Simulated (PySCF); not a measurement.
BH6P, charge +1, multiplicity 2. Atoms are numbered in the order given.

```xyz
8

B     -0.1551    -1.3072     0.0000
H      0.8593    -1.9211     0.4980
H     -1.1868    -1.8758     0.0000
H      0.8593    -1.9211    -0.4980
P      0.0095     0.5881     0.0000
H     -0.6120     1.1799     1.1115
H     -0.6120     1.1799    -1.1115
H      1.3258     1.0725     0.0000
```
Charge +1, spin multiplicity 2.

The structure is a stationary point at r2SCAN-D4/def2-TZVP. The spin state was assumed, not searched. The isomer is the one that the SMILES or the coordinates give; other isomers of the formula were not compared.

Level of theory: TDA-M06-2X/def2-SVPD in PySCF.

Vertical excitations. Gas-phase values at a fixed geometry.

```csv
state,energy (eV),λ (nm),f,main pairs
root 1,4.73,262,0.001,β HOMO→LUMO 95 %
root 2,5.93,209,0.002,"α HOMO→LUMO 86 %, β HOMO−1→LUMO 6 %"
root 3,6.33,196,0.004,"α HOMO→LUMO 9 %, β HOMO−1→LUMO 75 %"
root 4,6.86,181,0.012,"α HOMO→LUMO+1 62 %, α HOMO→LUMO+3 29 %"
root 5,6.91,179,0.126,α HOMO→LUMO+2 95 %
root 6,7.17,173,0.001,"α HOMO→LUMO+3 57 %, α HOMO→LUMO+1 29 %"
root 7,7.93,156,0.114,"α HOMO→LUMO+4 87 %, β HOMO−2→LUMO 6 %"
root 8,8.20,151,0.026,"α HOMO→LUMO+4 6 %, β HOMO−2→LUMO 84 %"
root 9,8.27,150,0.001,"α HOMO→LUMO+5 35 %, α HOMO→LUMO+6 11 %, α HOMO→LUMO+7 7 %, β HOMO−3→LUMO 32 %"
root 10,8.33,149,0.008,"α HOMO→LUMO+5 30 %, β HOMO−3→LUMO 51 %"
```
Unrestricted roots are not spin-pure.
